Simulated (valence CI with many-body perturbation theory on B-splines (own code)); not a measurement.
# Lr LXIII: what the settings do

Calculated by configuration interaction combined with many-body perturbation theory (CI+MBPT): five valence electrons over a frozen Dirac-Fock core [Kr], radial functions for each j: 6 s, 6 p, 5 d, 5 f, 1 g, with the one-electron correlation potential Σ1, the two-electron term Σ2, the three-electron term Σ3, Breit, model QED; selected CI, second order for the rest, scaled by the run's own slope (own B-spline code, finite nucleus).

No measured spectrum was set against this ion. As an estimate, large intervals hold to a few tenths of a per cent, small ones and those within an open d or f shell to about a per cent. Only levels of the ground parity were solved; by the run's estimate the other parity begins above the list, which can be wrong where configurations are misplaced.

The reference run has the lowest level (4d3/2^4 4d5/2) J=5/2 and an ionisation energy of 4167.07 eV. Its largest variational space holds 9998 state functions.

Levels are named by their leading jj configuration (3d3/2^4 stands for four electrons in 3d with j = 3/2), which in mixed levels can hold well under half, so a name can repeat and another be missing. Letters in brackets count levels of one name in rising energy.

Changed runs:
A. scale of Σ1 1 → 0; scale of Σ2 1 → 0; three-electron term on → off
B. core polarisation of operators on → off
C. box radius (bohr) 2.3703 → 1.82
D. box radius (bohr) 2.3703 → 0.22 (bad on purpose)

Excitation energies of the reference run in cm⁻¹, and shifts in cm⁻¹:

```
                      Level  Reference       A  B         C
(4d3/2^3 4d5/2^2) J=5/2 [a]     759269   -6314  0      +0.1
(4d3/2^3 4d5/2^2) J=7/2 [a]     815244   -2900  0      +0.2
(4d3/2^3 4d5/2^2) J=3/2 [a]     824919   -4251  0      +0.2
   (4d3/2^3 4d5/2^2) J=11/2     826392    -789  0      +0.2
    (4d3/2^3 4d5/2^2) J=9/2     852743    -610  0      +0.3
(4d3/2^3 4d5/2^2) J=5/2 [b]     872907   -1444  0      +0.4
(4d3/2^3 4d5/2^2) J=7/2 [b]     892059    +633  0      +0.4
    (4d3/2^3 4d5/2^2) J=1/2     897946   -1408  0      +0.4
(4d3/2^3 4d5/2^2) J=3/2 [b]     988869   -1449  0      +0.4
(4d3/2^2 4d5/2^3) J=5/2 [a]    1567160  -10955  0      +0.2
(4d3/2^2 4d5/2^3) J=7/2 [a]    1614370   -7605  0      +0.3
   (4d3/2^2 4d5/2^3) J=11/2    1620300   -5703  0      +0.3
     Ionisation energy (eV)    4167.07   -6.87  0  +0.00068
```

No effect on these energies: B.

Run D: It gave no result. The program said: "cannot reshape array of size 0 into shape (0,newaxis)".

Cost: 4 of the runs behind this needed 76 to 80 s of wall time each, on one thread of Arm Neoverse N1. The hosts were shared with other jobs.
